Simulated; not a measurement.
Species: Pr II. Configuration: [Xe] 4f3 6s1.

Method: Dirac Kohn-Sham, exchange-only B88, spin-unpolarised, spherical densities, finite nucleus; open shells are shared between the two j in proportion to 2j + 1; Fermi nuclear charge, rms radius 4.8919 fm; computed with a radial shooting solver on a logarithmic mesh with Libxc functionals.

Energy parts (eV):
part                  energy
total             -251424.68
kinetic            270492.77
electron-nucleus  -613283.57
Hartree             97196.17
exchange            -5830.05

Orbitals (lengths in bohr, moments of r in powers of bohr; <r^-3> diverges for s and p1/2):
orbital,occ.,eigenvalue (eV),<r^-3>,<r^4>
1s1/2,2,-41784.72,-,1.645e-06
2s1/2,2,-6723.329,-,0.0002690
2p1/2,2,-6355.285,-,0.0001687
2p3/2,4,-5872.852,7512,0.0002121
3s1/2,2,-1453.897,-,0.01087
3p1/2,2,-1297.249,-,0.01007
3p3/2,4,-1201.688,1530,0.01197
3d3/2,4,-928.0883,252.0,0.009069
3d5/2,6,-907.4881,228.4,0.009570
4s1/2,2,-292.5794,-,0.2789
4p1/2,2,-233.9640,-,0.3263
4p3/2,4,-213.3702,330.5,0.3869
4d3/2,4,-117.1107,45.15,0.5993
4d5/2,6,-113.4995,40.47,0.6336
4f5/2,1.28571,-6.1492,4.325,14.94
4f7/2,1.71429,-5.8086,4.171,16.92
5s1/2,2,-43.7575,-,9.747
5p1/2,2,-28.2033,-,17.03
5p3/2,4,-25.4140,44.21,21.04
5d3/2,0,-6.6730,2.403,207.9
5d5/2,0,-6.4864,2.104,226.3
6s1/2,1,-7.5485,-,559.1
6p1/2,0,-4.9548,-,1366
6p3/2,0,-4.6988,4.127,1607

The highest occupied level is 4f7/2 at -5.809 eV. The configuration is held as typed, so some empty levels lie below it. The electron density at the nucleus is 4.171e+05 e/bohr^3. The density falls to 0.001 e/bohr^3 at r = 4.65 bohr.

The run behind this took 0.17 s (wall time) on one thread (processor not recorded).
